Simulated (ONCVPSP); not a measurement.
**How hard is this Ga ONCV potential?**

Ga (Z = 31), optimised norm-conserving Vanderbilt (ONCV), made with ONCVPSP 4.0.1 (LDA (Perdew-Wang 92), scalar-relativistic). Core [Ar] 3d10, reference 4s2 4p1. Waves: 4s: rc 2.05 bohr, ncon 4, nbas 7, qcut 4.1 1/bohr, 2 projectors, debl 2.8 Ha; 4p: rc 2.15 bohr, ncon 4, nbas 8, qcut 3.1 1/bohr, 2 projectors, debl 0.4 Ha; d scattering state at 0.43 Ha: rc 1.70 bohr, ncon 4, nbas 9, qcut 6.7 1/bohr, 2 projectors, debl 3.9 Ha. Local part: polynomial inside 1.10 bohr (lpopt 5, dvloc0 1 Ha). Core correction: Teter function, fcfact 2.75, rcfact 1.5.

Q: For each optimised wave give the share of its norm inside rc, the residual kinetic energy above qcut (Ha) and the cutoffs (Ha) for errors of 10, 1, 0.1 and 0.01 mHa per electron.

A:

| wave | norm inside rc | residual KE | 10 mHa | 1 mHa | 0.1 mHa | 0.01 mHa |
| --- | --- | --- | --- | --- | --- | --- |
| 4s | 0.435 | 2.2e-04 | 4.7 | 7.0 | 12.8 | 27.1 |
| s projector 2 | 0.130 | 1.8e-03 | 7.2 | 9.3 | 26.2 | 34.7 |
| 4p | 0.210 | 5.5e-04 | 1.4 | 2.8 | 21.2 | 41.8 |
| p projector 2 | 0.158 | 6.9e-04 | 1.6 | 3.1 | 14.1 | 53.6 |
| d projector 1 | 0.067 | 1.5e-03 | 18.1 | 28.2 | 100.8 | 132.6 |
| d projector 2 | 0.150 | 9.3e-02 | 86.8 | 133.7 | 169.2 | 250.2 |

The occupied waves need 7.0 Ha and 21 Ha for 1 and 0.1 mHa. The cutoffs count occupied waves only; projector 2 of the d channel, the hardest unoccupied one, needs 134 Ha at the loose tolerance. Note: no bound ghost flagged; GHOST(+) flagged for d at 11.3 eV, s at 47.6 eV.

The ONCVPSP run behind this took 3.2 s of wall time on one thread (processor not recorded).
